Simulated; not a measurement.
Input (RI-MP2/def2-TZVPP): A basis named .json is the Basis Set Exchange file of that set.

Input:
```yaml
crystal:
  periodic: [false, false, false]
  atoms:
    - {symbol: In, position_ang: [-0.09747901, -0.23825886, -0.32622160]}
    - {symbol: F, position_ang: [-1.69854725, -0.63290548, 0.74879106]}
    - {symbol: F, position_ang: [0.63952364, 1.73916664, 0.09023499]}
    - {symbol: F, position_ang: [1.58974269, 0.19092599, 0.93706931]}
basis:
  gaussian:
    orbitals: def2-TZVPP
    fitting: {mean_field: def2-universal-jkfit, correlation: def2-TZVPP-RIFIT.json}
magnetization: {spin_polarized: true, initial_magnetization: 2}
correlation: {method: mp2, electrons: outside_noble_gas}
```

Output:

```
WARN dft: RAYON_NUM_THREADS=1 ignored (pool sized by the plan → 1); use --threads N
Functional definition: HF
integrals: 0.08 GiB planned
449 factors; integrals over basis functions are off by at most 1.6e0 eV
412 factors; integrals over basis functions are off by at most 5.5e-1 eV
mean field: 0.39 GiB planned
mean field evaluation 1: about -13264.8294 eV, gradient 2.8e1 eV
mean field evaluation 2: about -13266.8435 eV, gradient 2.2e1 eV
mean field evaluation 4: about -13268.2609 eV, gradient 1.5e0 eV
mean field evaluation 8: about -13268.3047 eV, gradient 1.0e-1 eV
mean field evaluation 16: about -13268.3047 eV, gradient 5.9e-3 eV
mean field evaluation 32: about -13268.3048 eV, gradient 2.3e-5 eV
mean field evaluation 64: about -13268.4140 eV, gradient 1.7e-1 eV
mean field -13268.41449188 eV, -487.6052389224 hartree, gradient 2.2e-6 eV, S^2 2.022538; 7 other end points of the search recorded, 0 dependent functions left out
12 core orbitals not correlated, not the lowest: weight in the atoms' cores, before any rotation towards them, 0.961 or more for the frozen orbitals, at most 0.029 for the correlated occupied ones
reference -13268.41449188 eV, -487.6052389224 hartree; 13, 11 occupied and 118, 120 virtual orbitals, 412 factors
second order -21.34279464 eV of doubles, -0.00000000 eV of singles
Total energy: -13289.75728653 eV, -488.3895721589 hartree
```
